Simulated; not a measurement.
Consider the redistribution: `O=[CH][GaH][SiH3]` + `C#C[SiH2]CN` → `[NH2][GaH][CH]=O` + `C#C[SiH2]C[SiH3]`.

Computed with an electronic-structure code on PBE0-D4/def2-TZVP structures; ΔE is electronic, products minus reactants. CCSD(T)/CBS adds triple-zeta CCSD(T) − MP2 to the extrapolated MP2 energy (def2 sets, frozen cores). Functionals use def2-TZVPP. B3LYP here is the variant with VWN-RPA as its local correlation; programs differ in this. For Ga outer-core shells are correlated without core-valence functions, which leaves a few kJ/mol of doubt a bond. Scalar relativity is left out up to krypton. Each species was taken in one conformer, which may not be the lowest.

`O=[CH][GaH][SiH3]`:

```xyz
9

O    -2.015    0.704   -1.618
C    -0.891    0.349   -1.895
Ga   -0.141   -0.825   -0.439
Si    0.802    0.201    1.527
H    -0.437    0.687   -2.856
H    -0.424   -2.365   -0.567
H     0.272   -0.402    2.781
H     0.556    1.667    1.561
H     2.278   -0.017    1.506
```

`C#C[SiH2]CN`:

```xyz
12

C    -1.105   -1.137   -2.231
C    -0.321   -0.449   -1.626
Si    0.837    0.581   -0.650
C     0.176    0.700    1.105
N    -0.023   -0.635    1.652
H    -1.792   -1.744   -2.776
H     2.175   -0.057   -0.686
H     0.908    1.929   -1.271
H     0.938    1.221    1.696
H    -0.717    1.345    1.106
H    -0.682   -1.158    1.088
H    -0.395   -0.595    2.592
```

`[NH2][GaH][CH]=O`:

Cartesian coordinates in Å:
```
N 1.214 -0.963 0.109
Ga -0.516 -0.581 -0.242
C -0.865 1.397 0.062
O 0.043 2.101 0.428
H 1.858 -0.251 0.411
H 1.644 -1.868 0.038
H -1.507 -1.694 -0.709
H -1.870 1.859 -0.097
```

`C#C[SiH2]C[SiH3]`:

Cartesian coordinates in Å:
```
C 2.602 2.269 -0.734
C 1.613 1.752 -0.277
Si 0.120 0.942 0.397
C -0.083 -0.766 -0.328
Si -1.588 -1.698 0.284
H 3.476 2.730 -1.135
H 0.258 0.866 1.874
H -1.056 1.788 0.068
H -0.138 -0.676 -1.418
H 0.815 -1.349 -0.098
H -1.669 -3.043 -0.346
H -1.522 -1.870 1.760
H -2.828 -0.945 -0.046
```

CCSD(T)/CBS gives -137.4 kJ/mol.

Question: Another level gave -134.1 kJ/mol. Which?
A. PBE0/def2-TZVPP
B. MP2/def2-TZVPP
C. B2PLYP/def2-TZVPP
D. B3LYP/def2-TZVPP

Answer: C. B2PLYP -134.1, PBE0 -118.5, MP2/def2-TZVPP -148.0, B3LYP -124.1 kJ/mol.

Largest T1 diagnostic among the species: 0.017.

In def2-TZVPP, CCSD(T) changes the Hartree–Fock value by −3.0 kJ/mol (the triples alone add −0.4 kJ/mol) and MP2 changes it by −15.4 kJ/mol. From PBE to PBE0 (25 % exact exchange), in def2-TZVPP and without D4, ΔE moves by −5.6 kJ/mol.

CCSD(T)/CBS has its own doubt, a few kJ/mol and more with outer-core shells, so smaller differences from it don't rank the levels.

Wall-clock times of runs on species here (8 to 13 atoms): PBE0-D4/def2-TZVPP single point (4 runs), 1.7 to 3.7 s each; PBE0-D4/def2-TZVP relaxation (4 runs), 15 s to 2.5 min each; CCSD(T)/def2-TZVPP single point (4 runs), 43 s to 3.5 min each; PBE0-D4/def2-TZVP vibrational analysis (2 runs), 93 s to 2 min each. They ran on 2 to 4 threads of various Arm Neoverse and Intel Xeon processors. The hosts were shared with other jobs. The program was a development build.
